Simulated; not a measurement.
BC5. The state is a doublet with charge 0. Geometry PBE-D4/def2-SVP; atoms count from 1.

```xyz
6

B    -0.7354   -1.1448    2.0618
C    -0.0147    1.1773   -0.8203
C     0.7800   -1.3720   -0.3297
C    -0.0153   -0.9826    0.7312
C     0.2249   -0.0442   -0.3479
C    -0.2394    2.3663   -1.2950
```

The charge 0 doublet is spin-contaminated (final ⟨S²⟩ up to 0.93, 0.75 for a pure state). Another isomer (doublet) lies 2.64 eV lower at PBE0-D4/def2-TZVP; other spin states weren't run for this one.

(1) Estimate the Mulliken populations from the PBE0/def2-TZVP orbitals of the program.

(2) Where does the spin sit?

(3) And the Mayer bond orders between bonded heavy atoms (over 0.3)?

Results:

(1) 
```tsv
atom	charge (e)	spin (α − β)
B1	0.06	0.17
C2	0.15	0.06
C3	-0.05	0.25
C4	0.07	0.09
C5	0.03	0.09
C6	-0.25	0.33
```
Mulliken values and Mayer orders depend strongly on the basis.

(2) Summed by element: B 0.17, C 0.83, of 1 unpaired in all. Largest on single atoms: C6 0.33, C3 0.25, B1 0.17.

(3) B1–C4 0.98 (1.52 Å); C2–C5 1.78 (1.33 Å); C2–C6 1.32 (1.30 Å); C3–C4 1.43 (1.38 Å); C3–C5 0.95 (1.44 Å); C4–C5 1.07 (1.45 Å).
